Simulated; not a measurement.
Two members of one family (Series AuX(CO)), computed with an electronic-structure code in the gas phase; def2 core potentials for Au, no spin–orbit coupling. The two geometries come from different levels. Binding counts from free atoms in the multiplicity of their measured ground term, without zero-point energy. Names give formal oxidation states. A dash marks a value that wasn't run or was left out as unsound. The structures are stationary points that may keep the symmetry of their start. Remarks come from the PBE and PBE0 runs and from stability tests at other levels; not every state was tested. HOMO above LUMO (over both spins in singlets and doublets, within one spin in higher multiplets; at PBE or PBE0), or a gap under 0.15 eV within one spin, warns that the state may not be the lowest or that an electron is smeared out.

First: Au(CO)(SH) (singlet, charge 0, PBE-D4/def2-TZVP geometry).

```xyz
5

Au    0.115    0.053    0.226
C    -1.330    1.304    0.198
O    -2.202    2.047    0.164
S     1.846   -1.414    0.305
H     1.571   -1.990   -0.893
```

| level | HOMO (eV) | LUMO (eV) | gap (eV) | vertical IE (eV) | vertical triplet (eV) | binding per atom (eV) |
| --- | --- | --- | --- | --- | --- | --- |
| PBE-D4/def2-SVP | -5.68 | -3.15 | 2.53 | – | – | 4.06 |
| PBE-D4/def2-TZVP | -5.83 | -3.24 | 2.60 | 8.94 | 3.64 | 4.07 |
| PBE0-D4/def2-SVP | -6.66 | -2.32 | 4.34 | – | – | 3.84 |
| PBE0-D4/def2-TZVP | -6.81 | -2.37 | 4.44 | 8.86 | 3.66 | 3.86 |
| LC-ωPBE/def2-TZVP | -9.29 | -0.22 | 9.06 | – | – | 3.82 |

Metal–donor distances: 1 × C 1.91 Å, 1 × S 2.27 Å.

Second: Au(CO)(CN) (singlet, charge 0, PBE-D4/def2-SVP geometry).

Cartesian coordinates in Å:
```
Au 0.005 0.018 -0.015
C 0.419 1.461 -1.245
O 0.665 2.312 -1.970
C -0.418 -1.458 1.242
N -0.671 -2.333 1.988
```

Q: Estimate the same table for the second.

A: 
| level | HOMO (eV) | LUMO (eV) | gap (eV) | vertical IE (eV) | vertical triplet (eV) | binding per atom (eV) |
| --- | --- | --- | --- | --- | --- | --- |
| PBE-D4/def2-SVP | -7.57 | -3.85 | 3.73 | – | – | 5.30 |
| PBE-D4/def2-TZVP | -7.77 | -3.95 | 3.81 | 10.91 | 4.52 | 5.27 |
| PBE0-D4/def2-SVP | -8.83 | -2.99 | 5.84 | – | – | 4.96 |
| PBE0-D4/def2-TZVP | -8.92 | -3.05 | 5.88 | 11.14 | 4.72 | 4.95 |
| LC-ωPBE/def2-TZVP | -11.64 | -0.84 | 10.80 | – | – | 4.94 |

Metal–donor distances: 2 × C 1.94 to 1.98 Å. Remarks: gap within one spin near zero at PBE or PBE0 (triplet).

Wall times with 5 atoms in the input: PBE-D4/def2-SVP single point (2 runs), 0.55 to 0.6 s each; PBE0-D4/def2-SVP single point (2 runs), 0.65 to 0.8 s each; LC-wPBE/def2-TZVP single point (2 runs), 1.3 to 1.4 s each; PBE-D4/def2-TZVP single point (6 runs), 0.9 to 40 s each; PBE0-D4/def2-TZVP single point (6 runs), 1.2 to 25 s each; PBE-D4/def2-SVP relaxation, 4.7 s; PBE-D4/def2-TZVP relaxation, 9 s. They ran on 4 threads of AMD EPYC 7B13 or Arm Neoverse V2. Launch command: `dft run in.yaml --threads 4 --pin off --events-out ev --progress --plain --max-ram 3916MiB`. This isn't a like-for-like benchmark. The hosts were shared, and the program was a development build.
